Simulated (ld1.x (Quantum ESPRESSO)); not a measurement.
# How hard is this Pr TM potential?

praseodymium, norm-conserving Troullier–Martins (Kleinman–Bylander form), made with ld1.x (Quantum ESPRESSO) 7.5 (PBE, scalar-relativistic). Core [Kr] 4d10, reference 4f3 5s2 5p6 5d0 6s2 6p0. Waves: 5s (bound): rc 1.60 bohr; 5p (bound): rc 2.05 bohr; 5d (bound, empty): rc 3.85 bohr; 4f (bound): rc 1.70 bohr. Local part: all-electron potential smoothed inside 2.00 bohr (lloc = -2). Core correction: none.

Occupied shells without a wave of their own: 6s. They enter only through the test configuration that unscreens the potential.

The pseudo-atom Hamiltonian at the reference potential is diagonalised in spherical Bessel functions j_l(qr) that vanish at 20 bohr, with q² up to the cutoff. All-electron valence levels (Ry): 5s -2.8684, 6s -0.2544, 5p -1.5782, 6p -0.0915, 5d -0.1487, 4f -0.0919.

**Question.** How do the lowest levels (Ry) of each channel move with the cutoff, and are there ghosts?

**Answer.**

```tsv
cutoff (Ry)	s #1	s #2	s #3	p #1	p #2	d #1	d #2	f #1	Σ f·Δε (mRy)
8	-2.3644	-0.1835	0.0167	-1.5432	-0.0879	-0.1403	0.0432	0.0877	1882.9
15	-2.7722	-0.2319	0.0059	-1.5585	-0.0892	-0.1487	0.0422	0.0877	878.6
30	-2.8446	-0.2433	0.0036	-1.5773	-0.0908	-0.1487	0.0422	0.0877	598.3
45	-2.8627	-0.2458	0.0031	-1.5779	-0.0909	-0.1487	0.0422	0.0877	553.2
60	-2.8673	-0.2465	0.0030	-1.5781	-0.0909	-0.1487	0.0422	0.0876	541.0
90	-2.8681	-0.2466	0.0030	-1.5782	-0.0909	-0.1487	0.0422	0.0055	292.7
140	-2.8684	-0.2466	0.0030	-1.5782	-0.0909	-0.1487	0.0422	-0.0914	1.6
200	-2.8684	-0.2466	0.0030	-1.5782	-0.0909	-0.1487	0.0422	-0.0918	0.4
400	-2.8684	-0.2466	0.0030	-1.5782	-0.0909	-0.1487	0.0422	-0.0919	0.0
```

Result: no extra level below or beside the all-electron valence levels (s, p, d, f tested); 10 mRy is reached at 140 Ry and 1 mRy at 160 Ry.

Its largest configuration-test error is +766 meV.

Timing: the calculation behind this took 4.1 s of wall time on one thread (processor not recorded).
